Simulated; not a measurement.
# Two structures, one formula

The two ends of one reaction step of CH₅AlCl₂O, closed shell (PBE0-D4/def2-TZVP).

A:

```xyz
10
angstrom
Al -1.0753 0.6203 -0.2572
H -1.8884 -1.3603 0.6546
Cl -1.4947 -0.2509 -2.1074
Cl -2.5121 1.7980 0.6716
H -1.3360 -1.1850 1.1385
O 0.4764 0.6073 0.3583
C 1.7002 0.0536 -0.0396
H 2.4570 0.8407 -0.1042
H 2.0364 -0.6804 0.6996
H 1.6366 -0.4435 -1.0141
```

B:

```xyz
10
angstrom
Al -1.5575 0.1049 -0.1299
H -2.5211 -0.8262 0.6972
Cl -1.2780 -0.3831 -2.1835
Cl -1.4685 2.1815 0.2813
H 0.2194 -1.4185 0.6755
O 0.1551 -0.4607 0.5902
C 1.3968 0.0897 0.1001
H 1.2684 1.1691 0.1043
H 2.1992 -0.1955 0.7787
H 1.5864 -0.2613 -0.9139
```

Basis: def2-TZVPP; cores frozen in the correlated methods. B3LYP uses VWN-RPA correlation.

**Question.** Which structure is lower at CCSD(T), and by how much? (To be estimated.)

**Answer.** The calculation gives: B, by 4.2 kJ/mol (electronic energy, against the other); a gap this small isn't resolved in one triple-zeta basis. By their contacts, A is a complex of CH₃AlCl₂O ([CH3][O][Al]([Cl])[Cl]) + H₂ and B is CH₅AlCl₂O ([CH3][OH][AlH]([Cl])[Cl]).

**Question.** Do the other methods give the same order? (Judge from chemistry; the calculation decides.)

**Answer.** By the calculation: Not all: PBE-D4, BLYP-D4, r2SCAN-D4, B3LYP-D4, B2PLYP, MP2 give the other order.

| method | E(B) − E(A) (kJ/mol) |
| --- | --- |
| SPW92 | -11.8 |
| PBE-D4 | 0.9 |
| BLYP-D4 | 7.5 |
| r2SCAN-D4 | 0.8 |
| B97M-V | -11.9 |
| PBE0-D4 | -6.7 |
| B3LYP-D4 | 0.5 |
| r2SCAN0-D4 | -5.1 |
| BHLYP-D4 | -7.9 |
| CAM-B3LYP-D4 | -4.6 |
| wB97X-V | -7.1 |
| wB97M-V | -5.4 |
| B2PLYP | 1.7 |
| PBE-QIDH | -6.8 |
| RPA on PBE | -4.4 |
| HF | -12.3 |
| MP2 | 1.3 |
| CCSD | -6.2 |
| CCSD(T) | -4.2 |

T1 diagnostic: at most 0.010.

Labels in which every atom is bracketed show which atoms are joined, not bond orders.

For scale, one of the runs: CCSD(T)/def2-TZVPP, 258 basis functions, launched by `dft run in.yaml --threads 8 --pin off --events-out ev --progress --plain --max-ram 19148MiB`. Hardware: 8 CPU threads of an Arm Neoverse V1, shared host. Wall time 110 s; peak host memory 5.6 GiB.
